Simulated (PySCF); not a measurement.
CHAlClNO₂ (SMILES O=C=[N][Al]([OH])[Cl]), singlet, at a GFN2-xTB geometry (such geometries of metal compounds can be far from the true shape).

Input for PySCF:
```python
from pyscf import gto, scf, dft, solvent

mol = gto.Mole()
mol.atom = '''
    Al   -0.09409286    0.34055471   -0.63625880
    Cl    1.80368623    0.05666303   -1.25189689
    N    -0.56981426   -0.29855112    0.96867905
    C    -0.83228721   -0.74346113    2.04267380
    O    -1.09554809   -1.17158035    3.08287231
    O    -1.21235056    1.12493823   -1.53382987
    H    -1.99384651    1.53327881   -1.87552416
'''
mol.basis = '6-31g'
mol.verbose = 4
mol.build()

mf = dft.RKS(mol)
mf.xc = 'b3lyp'
mf = mf.PCM()
mf.with_solvent.method = 'SS(V)PE'
mf.with_solvent.eps = 4.7113
mf.kernel()
```

**Question.** What does this run give for the nuclear repulsion energy, dipole moment, number of basis functions, Mulliken (on the basis functions themselves) charges in atom order, total energy, HOMO energy?

**Answer.** 
* **nuclear repulsion energy**: 301.2979 Eh
* **dipole moment**: 3.53 D
* **number of basis functions**: 64
* **Mulliken (on the basis functions themselves) charges in atom order**: Al1 1.33, Cl2 -0.30, N3 -0.54, C4 0.33, O5 -0.34, O6 -0.92, H7 0.44
* **total energy**: -946.5876 Eh
* **HOMO energy**: -8.14 eV
